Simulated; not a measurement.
A set of 12 reactions (substitution), with CCSD(T)/CBS values in kJ/mol:

```json
{"reaction": "`C[SiH2][SiH]1[CH2][AlH]1` + `[CH3][Ge]([NH2])([OH])[Cl]` → `C[O][Ge]([CH3])([NH2])[Cl]` + `[SiH3][SiH]1[CH2][AlH]1`", "ΔE": "96.3"}
{"reaction": "`C[O][Hf]([Cl])([Cl])[Cl]` + `O/C=C\\Cl` → `CO/C=C/Cl` + `[OH][Hf]([Cl])([Cl])[Cl]`", "ΔE": "24.1"}
{"reaction": "`FCC(F)CC(F)F` + H–F → `FCC(F)F` + `CC(F)F`", "ΔE": "23.5"}
{"reaction": "`O[CH2][Ga]([F])[Cl]` + `[SH][GeH3]` → `OC[S][GeH3]` + `[F][GaH][Cl]`", "ΔE": "20.7"}
{"reaction": "`C[O][MgH]` + `C[NH][ZnH]` → `C[N](C)[ZnH]` + `[OH][MgH]`", "ΔE": "-30.1"}
{"reaction": "`CC[SiH2]Br` + H–F → `FC[SiH2]Br` + CH₄", "ΔE": "65.7"}
{"reaction": "`CB(O)CO` + `N=CS` → `N=CSCO` + `CBO`", "ΔE": "17.6"}
{"reaction": "`C[C@H]1N[Si@H]1C` + `[NH2][Zn][SH]` → `C[S][Zn][NH2]` + `C[SiH]1CN1`", "ΔE": "39.3"}
{"reaction": "`C[NH][AlH][OH]` + `[OH][Ti]([SH])([Cl])[Cl]` → `C[O][Ti]([SH])([Cl])[Cl]` + `[NH2][AlH][OH]`", "ΔE": "-16.3"}
{"reaction": "`CNB(F)S` + `OB(F)Br` → `COB(F)Br` + `NB(F)S`", "ΔE": "19.1"}
{"reaction": "`C=C(Cl)CF` + `B[SeH]` → `B[Se]CF` + `C=CCl`", "ΔE": "23.4"}
{"reaction": "`BC(B)CF` + `O[SiH2][SeH]` → `FCO[SiH2][SeH]` + `BCB`", "ΔE": "19.1"}
```

Calculated with an electronic-structure code (gas phase, PBE0-D4/def2-TZVP geometries, no zero-point term in ΔE). CCSD(T)/CBS is the MP2 limit (def2-TZVPP, def2-QZVPP) plus CCSD(T) − MP2 in def2-TZVPP, frozen cores. This one scheme is used for every species. Double bonds are as drawn, so ΔE can hold a change between cis and trans. Functionals use def2-TZVPP. B3LYP here is the variant with VWN-RPA as its local correlation; programs differ in this. Elements past krypton have def2 core potentials. For Br, Ga, Ge, Hf, Mg, Se, Ti outer-core shells are correlated without core-valence functions, which leaves a few kJ/mol of doubt a bond. Scalar relativity is left out up to krypton. Each species was taken in one conformer, which may not be the lowest.

Give the mean, mean absolute and largest difference (level minus CCSD(T)/CBS, kJ/mol) for: PBE-D4, r2SCAN-D4, B3LYP-D4, ωB97X-V, ωB97M-V, PBE, PBE0, B3LYP, HF/def2-TZVPP, SCS-MP2/def2-TZVPP, CCSD(T)/def2-TZVPP, HF/def2-QZVPP, MP2/def2-QZVPP, SCS-MP2/def2-QZVPP. (Best estimate.)

The calculation gave: 
```json
{"level": "PBE-D4", "mean": "-3.4", "mean absolute": "4.6", "largest": "-14.2"}
{"level": "r2SCAN-D4", "mean": "-3.4", "mean absolute": "4.0", "largest": "-17.6"}
{"level": "B3LYP-D4", "mean": "-4.5", "mean absolute": "5.6", "largest": "-18.2"}
{"level": "ωB97X-V", "mean": "-3.2", "mean absolute": "5.1", "largest": "-14.9"}
{"level": "ωB97M-V", "mean": "-1.9", "mean absolute": "3.8", "largest": "-12.1"}
{"level": "PBE", "mean": "-3.9", "mean absolute": "5.8", "largest": "-20.5"}
{"level": "PBE0", "mean": "-1.8", "mean absolute": "3.8", "largest": "-16.7"}
{"level": "B3LYP", "mean": "-5.2", "mean absolute": "7.9", "largest": "-26.0"}
{"level": "HF/def2-TZVPP", "mean": "-5.4", "mean absolute": "10.6", "largest": "-32.7"}
{"level": "SCS-MP2/def2-TZVPP", "mean": "-1.5", "mean absolute": "1.9", "largest": "-6.1"}
{"level": "CCSD(T)/def2-TZVPP", "mean": "-0.9", "mean absolute": "2.0", "largest": "-5.1"}
{"level": "HF/def2-QZVPP", "mean": "-5.4", "mean absolute": "10.7", "largest": "-32.6"}
{"level": "MP2/def2-QZVPP", "mean": "1.2", "mean absolute": "3.3", "largest": "9.5"}
{"level": "SCS-MP2/def2-QZVPP", "mean": "-1.0", "mean absolute": "1.2", "largest": "-3.0"}
```

The largest T1 diagnostic in the set is 0.026, for `[OH][Ti]([SH])([Cl])[Cl]` (customary mark 0.02).

CCSD(T)/CBS is a level of theory with its own doubt, and the functionals carry their triple-zeta basis error, so these figures describe this set and don't rank the functionals.

Wall-clock times of runs on species here (2 to 14 atoms): PBE-D4/def2-TZVPP single point (47 runs), 0.2 to 15 s each on 2 to 4 threads, plus one NVIDIA H100 GPU for 3 of the runs; B3LYP-D4/def2-TZVPP single point (47 runs), 0.25 to 19 s each on 2 to 4 threads, plus one NVIDIA H100 GPU for 3 of the runs; wB97X-V/def2-TZVPP single point (47 runs), 0.4 to 27 s each on 2 to 4 threads, plus one NVIDIA H100 GPU for 3 of the runs; wB97M-V/def2-TZVPP single point (47 runs), 0.55 to 46 s each on 2 to 4 threads, plus one NVIDIA H100 GPU for 3 of the runs; PBE0-D4/def2-TZVP relaxation (47 runs), 0.76 s to 3.9 min each on 2 to 4 threads, plus one NVIDIA H100 GPU for 5 of the runs; PBE0-D4/def2-TZVP vibrational analysis (34 runs), 1.2 s to 4.5 min each on 2 to 4 threads, plus one NVIDIA H100 GPU for one of the runs. They ran on various AMD EPYC, Arm Neoverse and Intel Xeon processors (where recorded). Some hosts and some GPUs were shared, so the times are rough. The program was a development build.
